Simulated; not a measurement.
`F[Si@@H](Cl)[Si@@H](F)Cl` + `O[SiH3]` → `F[SiH](Cl)O[SiH3]` + `F[SiH2]Cl` at 500 K and 1 bar (cleavage of the Si–Si bond).

Computed with an electronic-structure code on PBE0-D4/def2-TZVP structures; ΔE is electronic, products minus reactants. CBS: MP2 limit from def2 TZ/QZ plus the TZ coupled-cluster correction, frozen cores. This one scheme is used for every species. Each species was taken in one conformer, which may not be the lowest.

| species | CCSD(T)/CBS energy (Eh) | H − E (kJ/mol) | S (J/(mol·K)) |
| --- | --- | --- | --- |
| `F[Si@@H](Cl)[Si@@H](F)Cl` | -1698.73389 | 124.0 | 460.7 |
| `O[SiH3]` | -366.69042 | 127.4 | 292.9 |
| `F[SiH](Cl)O[SiH3]` | -1215.52253 | 163.4 | 448.4 |
| `F[SiH2]Cl` | -849.96195 | 83.3 | 315.2 |

H − E and S are ideal-gas, rigid-rotor, harmonic terms from PBE0-D4/def2-TZVP, for one conformer and one mirror image of each species. 1 Eh = 2625.50 kJ/mol, R = 8.31446 J/(mol·K).

Problem. By hand: ΔE, ΔH, ΔS and ΔG.

Solution. ΔE = (-1215.52253) + (-849.96195) − (-1698.73389) − (-366.69042) = -0.06017 Eh = -158.0 kJ/mol. Δ(H − E) = 163.4 + 83.3 − 124.0 − 127.4 = -4.7, so ΔH = -162.7 kJ/mol. ΔS = 448.4 + 315.2 − 460.7 − 292.9 = 10.0 J/(mol·K). ΔG = -162.7 − 500 × (10.0)/1000 = -167.7 kJ/mol.

Problem. By hand: the equilibrium constant, and the temperature at which ΔG would vanish if ΔH and ΔS stayed fixed.

Solution. log₁₀ K = −ΔG/(RT ln 10) = 17.5. ΔH and −TΔS have one sign here, so there is no such temperature.

The number of gas molecules stays the same, so ΔS is small and ΔH decides. A doubt of 5 kJ/mol in ΔE shifts log₁₀ K by 0.5 here. Other conformers and mirror images would add mixing entropy, several J/(mol·K) or more a flexible species. Modes under 60 cm⁻¹, often nearly free rotors, make the harmonic entropy too high. These are equilibria of isolated gas molecules and say nothing of rates. Largest T1 diagnostic: 0.011 (customary marks: 0.02 for closed shells, 0.045 for open ones).

ΔS is within the doubt of such terms, so its sign, and with it that verdict, could turn.

Wall times of runs on species here (5 to 9 atoms): PBE0-D4/def2-TZVP relaxation (4 runs), 6 to 85 s each; PBE0-D4/def2-TZVP vibrational analysis (4 runs), 21 s to 2.7 min each. They ran on 2 to 4 threads of various AMD EPYC and Arm Neoverse processors (where recorded). Some hosts were shared, and the program was a development build.
